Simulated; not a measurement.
`NC[CH2][SbH2]` + `C=N` → `C=[N][SbH2]` + `CCN` at 700 K and 1 bar (ligand exchange at the Sb–C bond).

Program: an electronic-structure code. Geometries: PBE0-D4/def2-TZVP. ΔE: electronic, gas phase. CCSD(T)/CBS is the MP2 limit (def2-TZVPP, def2-QZVPP) plus CCSD(T) − MP2 in def2-TZVPP, frozen cores. This one scheme is used for every species. def2 core potentials past Kr. For Sb outer-core shells are correlated without core-valence functions, which leaves a few kJ/mol of doubt a bond. Each species was taken in one conformer, which may not be the lowest.

```json
{"species": "`NC[CH2][SbH2]`", "CCSD(T)/CBS energy (Eh)": "-375.61271", "H − E (kJ/mol)": "331.3", "S (J/(mol·K))": "463.6"}
{"species": "`C=N`", "CCSD(T)/CBS energy (Eh)": "-94.52360", "H − E (kJ/mol)": "135.6", "S (J/(mol·K))": "268.6"}
{"species": "`C=[N][SbH2]`", "CCSD(T)/CBS energy (Eh)": "-335.12055", "H − E (kJ/mol)": "166.0", "S (J/(mol·K))": "376.8"}
{"species": "`CCN`", "CCSD(T)/CBS energy (Eh)": "-135.01652", "H − E (kJ/mol)": "298.7", "S (J/(mol·K))": "354.6"}
```

H − E and S are ideal-gas, rigid-rotor, harmonic terms from PBE0-D4/def2-TZVP, for one conformer and one mirror image of each species. 1 Eh = 2625.50 kJ/mol, R = 8.31446 J/(mol·K).

Task: By hand: ΔE, ΔH, ΔS and ΔG.

Result: ΔE = (-335.12055) + (-135.01652) − (-375.61271) − (-94.52360) = -0.00076 Eh = -2.0 kJ/mol. Δ(H − E) = 166.0 + 298.7 − 331.3 − 135.6 = -2.2, so ΔH = -4.2 kJ/mol. ΔS = 376.8 + 354.6 − 463.6 − 268.6 = -0.8 J/(mol·K). ΔG = -4.2 − 700 × (-0.8)/1000 = -3.6 kJ/mol.

Task: By hand: the equilibrium constant, and the temperature at which ΔG would vanish if ΔH and ΔS stayed fixed.

Result: log₁₀ K = −ΔG/(RT ln 10) = 0.3. ΔG = 0 at ΔH/ΔS = 5250 K, far beyond where these terms or the molecules hold.

The number of gas molecules stays the same, so ΔS is small and ΔH decides. The sign of ΔG lies within the doubt. A doubt of 5 kJ/mol in ΔE shifts log₁₀ K by 0.4 here. Other conformers and mirror images would add mixing entropy, several J/(mol·K) or more a flexible species. These are equilibria of isolated gas molecules and say nothing of rates. Largest T1 diagnostic: 0.015 (customary marks: 0.02 for closed shells, 0.045 for open ones).

Wall-clock times of runs on species here (5 to 12 atoms): PBE0-D4/def2-TZVPP single point (4 runs), 0.8 to 3.7 s each on 2 to 4 threads; MP2/def2-QZVPP single point (3 runs), 8.5 to 29 s each on 2 to 4 threads; PBE0-D4/def2-TZVP relaxation (4 runs), 7.5 to 30 s each on 2 to 4 threads; CCSD(T)/def2-QZVPP single point, 21 s on 2 threads; CCSD(T)/def2-TZVPP single point (4 runs), 2.5 s to 5.1 min each on 2 to 4 threads; PBE0-D4/def2-TZVP vibrational analysis (4 runs), 11 s to 3.1 min each on 2 to 4 threads. The processor was Arm Neoverse V1 (where recorded). Some hosts were shared, and the program was a development build.
